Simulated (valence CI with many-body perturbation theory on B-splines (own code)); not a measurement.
# Ac¹⁸⁺ in brief

Computed by relativistic CI+MBPT: three valence electrons over a frozen Dirac-Fock core [Xe] 4f14, a basis of 7 s, 7 p, 8 d, 6 f, 4 g, 1 h functions for each j, with the one-electron correlation potential Σ1, the two-electron term Σ2, the three-electron term Σ3, Breit, model QED; selected CI, second order for the rest, scaled by the run's own slope (own B-spline code, finite nucleus).

No measured spectrum was set against this ion. As an estimate, terms of the open shell hold to 2 to 4 % of their energy, and close levels can change places. Excitations out of the core, of the other parity, are not computed and may begin above about 69.7 eV (a cautious bound); beyond it only levels of the ground parity were kept, without lifetimes.

Levels are named by their leading jj configuration (3d3/2^4 stands for four electrons in 3d with j = 3/2), which in mixed levels can hold well under half, so a name can repeat and another be missing.

Rates and lifetimes use the calculated energies. Strong lines usually hold to 10 to 20 %, long lifetimes can be off by a factor of two.

What is the ground level?

(5d3/2^3) J=3/2, composition 53 % 5d3 4F + 34 % 5d3 2D + 9 % 5d3 2P, g = 0.668.

Name the longest-lived excited levels whose lifetime is computed, and their main decay.

(5d3/2^2 5d5/2) J=9/2 at 68687 cm⁻¹ lives 12.6 s, mostly by M1 to (5d3/2^2 5d5/2) J=7/2.

What is the ionisation energy?

417.26 eV; NIST lists 416 ± 3 eV (theoretical).

How well does LS coupling describe the low levels?

Among the lowest 20 levels the leading LS term, summed over configurations, holds 59 % on average. For single configurations the figures are 59 % in LS and 94 % in jj coupling. Terms mix most in the J = 3/2 level at 61330 cm⁻¹, where the leading one holds 40 %.

Run time: the run behind this needed 69 s on one thread of Intel Xeon at 2.3 GHz. The host was shared, so the time is rough.
